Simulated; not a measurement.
Spin states of [Cd(Me)]+ ([CH3][Cd+]). Each multiplicity (1, 3) was relaxed separately, from its own r2SCANh/def2-TZVP with def2 ECPs geometry; that of the singlet:

```xyz
5

Cd    -1.3143    -0.7901    -1.0713
C      0.1940     0.1166     0.1581
H      0.6605    -0.7276     0.6543
H     -0.3704     0.7711     0.8137
H      0.8301     0.6300    -0.5549
```

Charge 1. Energies are electronic, without zero-point terms. Only these multiplicities were tried. The multiplicity alone is fixed; the spatial state is the one that the search reached.

Results with frozen-core CCSD(T)/def2-TZVP with def2 ECPs (restricted for the singlet, unrestricted otherwise):

```tsv
state	ΔE (kcal/mol)	<S²> of the reference	point group	bonding	Hessian
singlet	0.0	0.00	C3v	same bonds	minimum
triplet	45.6	2.01	C3v	unit of CH3 + Cd held by a long Cd···C bond of 2.97 Å (total charge +1)	minimum
```

- singlet: distances Cd1–C2 2.143 Å.
- triplet: Bonds (Å): C2–H3 1.085, C2–H4 1.085, C2–H5 1.085; angles (°): H3–C2–H4 118.8, H3–C2–H5 118.8, H4–C2–H5 118.8; closest contact between the pieces: Cd1···C2 2.97.

Frozen orbitals beyond the core potentials: 1. Spin–orbit coupling is left out, which matters for heavy atoms.
singlet: The log notes that the restricted HF determinant, a minimum among restricted ones, is lowered by spin polarisation, as is common in HF with low-lying triplets, stretched bonds or diradicals.
triplet: Which piece holds the charge and spin is not read from the run.
